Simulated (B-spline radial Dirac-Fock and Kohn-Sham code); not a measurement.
The M4-N45N45 Auger spectrum of Sg³⁷⁺

System: seaborgium as Sg³⁷⁺, configuration 1s2 2s2 2p6 3s2 3p6 3d10 4s2 4p6 4d10 4f14 5s2 5p6 5d1 (predicted ground configuration).

The run's input, task.json:

```json
{"items": [{
  "Z": 106,
  "q": 37,
  "cfg": [[1, 0, 2], [2, 0, 2], [2, 1, 6], [3, 0, 2], [3, 1, 6], [3, 2, 10], [4, 0, 2], [4, 1, 6], [4, 2, 10], [4, 3, 14], [5, 0, 2], [5, 1, 6], [5, 2, 1]],
  "A": 269,
  "rrms": 5.9666,
  "do": ["binding", "quiet", "double"]
}]}
```

Run with: `python xray_run.py task.json out`

Level of theory: ΔSCF Dirac-Fock with Breit, self-energy and vacuum polarisation, finite nucleus, configuration average; an atomic code on a B-spline grid. The two-hole levels come from diagonalising the Coulomb interaction among the jj configurations; intensities are independent-particle Coulomb rates. Kinetic energies are from the vacuum level. Correlation energy is missing from these numbers. Open outer shells are spectators and are not coupled to the holes.

| kinetic energy (eV) | J | leading jj holes (weight) | leading LS term (weight) | intensity (%) |
| --- | --- | --- | --- | --- |
| 1740.6 | 0 | N4N4 (1.00) | ³P0 (0.55) | 8.5 |
| 1755.3 | 2 | N4N4 (1.00) | ³F2 (0.64) | 25.8 |
| 1843.6 | 4 | N4N5 (1.00) | ¹G4 (0.83) | 28.6 |
| 1844.5 | 1 | N4N5 (1.00) | ³P1 (1.00) | 8.9 |
| 1847.0 | 2 | N4N5 (1.00) | ³P2 (0.51) | 13.3 |
| 1852.9 | 3 | N4N5 (1.00) | ³F3 (1.00) | 14.3 |
| 1927.8 | 0 | N5N5 (1.00) | ¹S0 (0.55) | 0.1 |
| 1940.5 | 2 | N5N5 (1.00) | ¹D2 (0.48) | 0.4 |
| 1945.7 | 4 | N5N5 (1.00) | ³F4 (0.83) | 0.2 |

The strongest line, by its leading LS label ¹G4, lies at 1843.6 eV. The mean weight of the leading component is 1.00 in jj and 0.71 in LS coupling, so jj labels describe these levels better.

Values without a named source are computed, but for edge energies of neutral atoms, which are taken from tables.
